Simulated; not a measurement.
`B[CH](B)[AlH2]` + `[SiH3][GaH][SH]` → `B[S][GaH][SiH3]` + `B[CH2][AlH2]` at 500 K and 1 bar (ligand exchange at a B–C bond).

Computed with an electronic-structure code on PBE0-D4/def2-TZVP structures; ΔE is electronic, products minus reactants. CCSD(T)/CBS adds triple-zeta CCSD(T) − MP2 to the extrapolated MP2 energy (def2 sets, frozen cores). For Ga outer-core shells are correlated without core-valence functions, which leaves a few kJ/mol of doubt a bond. Scalar relativity is left out up to krypton. Each species was taken in one conformer, which may not be the lowest. Close contacts that the SMILES don't draw, and that count in the energies: H···Al 2.01 Å in `B[CH](B)[AlH2]`.

```json
{"species": "`B[CH](B)[AlH2]`", "CCSD(T)/CBS energy (Eh)": "-333.84027", "H − E (kJ/mol)": "237.1", "S (J/(mol·K))": "380.9"}
{"species": "`[SiH3][GaH][SH]`", "CCSD(T)/CBS energy (Eh)": "-2613.82650", "H − E (kJ/mol)": "150.4", "S (J/(mol·K))": "408.0"}
{"species": "`B[S][GaH][SiH3]`", "CCSD(T)/CBS energy (Eh)": "-2639.22992", "H − E (kJ/mol)": "194.5", "S (J/(mol·K))": "447.0"}
{"species": "`B[CH2][AlH2]`", "CCSD(T)/CBS energy (Eh)": "-308.44554", "H − E (kJ/mol)": "196.5", "S (J/(mol·K))": "362.7"}
```

H − E and S are ideal-gas, rigid-rotor, harmonic terms from PBE0-D4/def2-TZVP, for one conformer and one mirror image of each species. 1 Eh = 2625.50 kJ/mol, R = 8.31446 J/(mol·K).

**Question.** By hand: ΔE, ΔH, ΔS and ΔG.

**Answer.** ΔE = (-2639.22992) + (-308.44554) − (-333.84027) − (-2613.82650) = -0.00869 Eh = -22.8 kJ/mol. Δ(H − E) = 194.5 + 196.5 − 237.1 − 150.4 = 3.5, so ΔH = -19.3 kJ/mol. ΔS = 447.0 + 362.7 − 380.9 − 408.0 = 20.8 J/(mol·K). ΔG = -19.3 − 500 × (20.8)/1000 = -29.7 kJ/mol.

**Question.** By hand: the equilibrium constant, and the temperature at which ΔG would vanish if ΔH and ΔS stayed fixed.

**Answer.** log₁₀ K = −ΔG/(RT ln 10) = 3.1. ΔH and −TΔS have one sign here, so there is no such temperature.

TΔS isn't small against ΔH here. A doubt of 5 kJ/mol in ΔE shifts log₁₀ K by 0.5 here. Other conformers and mirror images would add mixing entropy, several J/(mol·K) or more a flexible species. Modes under 60 cm⁻¹, often nearly free rotors, make the harmonic entropy too high. These are equilibria of isolated gas molecules and say nothing of rates. Largest T1 diagnostic: 0.014 (customary marks: 0.02 for closed shells, 0.045 for open ones).

Wall-clock times of runs on species here (8 to 11 atoms): PBE0-D4/def2-TZVP relaxation (4 runs), 26 to 70 s each on 2 threads, plus one NVIDIA H100 GPU for one of the runs; PBE0-D4/def2-TZVP vibrational analysis (4 runs), 62 s to 3 min each on 2 threads, plus one NVIDIA H100 GPU for one of the runs. They ran on various AMD EPYC, Arm Neoverse and Intel Xeon processors. The hosts and some GPUs were shared, so the times are rough. The program was a development build.
